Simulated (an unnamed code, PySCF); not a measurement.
Reaction (SMILES): C[Si@H](Cl)N[SiH2] -> C[Si](Cl)N[SiH3]
Structures are relaxed separately at B3LYP-D3(BJ)/def2-TZVP in the unnamed code, one conformer each, not searched for the lowest. Frequencies are from PySCF.

Quantity: isomerisation energy (enthalpy at 298 K, with B3LYP-D3(BJ) rigid-rotor harmonic-oscillator terms), in kcal/mol. Cores are frozen in the correlated levels unless marked. UHF or UKS for open shells. Spin-orbit coupling is left out. No relativistic terms. Basis-set limits of correlation are two-point, X^-3; Hartree-Fock from the larger set.

```
level                                        program  isomerisation energy (kcal/mol)
------------------------------------  --------------  -------------------------------
HF/cc-pV(D+d)Z                               unnamed                              2.4
BLYP-D3(BJ)/def2-TZVPD               unnamed + dftd3                              1.3
B3LYP-D3(BJ)/def2-TZVPD              unnamed + dftd3                              1.7
MP2/6-31G                                    unnamed                              0.5
RI-MP2/cc-pV(T+d)Z                           unnamed                              2.4
RI-MP2/CBS(cc-pV(T+d)Z,cc-pV(Q+d)Z)          unnamed                              2.4
SCS-MP2/6-31G*                               unnamed                              2.4
SCS-MP2/cc-pV(Q+d)Z                          unnamed                              2.3
CCSD(T)/6-31G*                               unnamed                              2.4
CCSD(T)/CBS(cc-pV(T+d)Z,cc-pV(Q+d)Z)         unnamed                              2.5
```
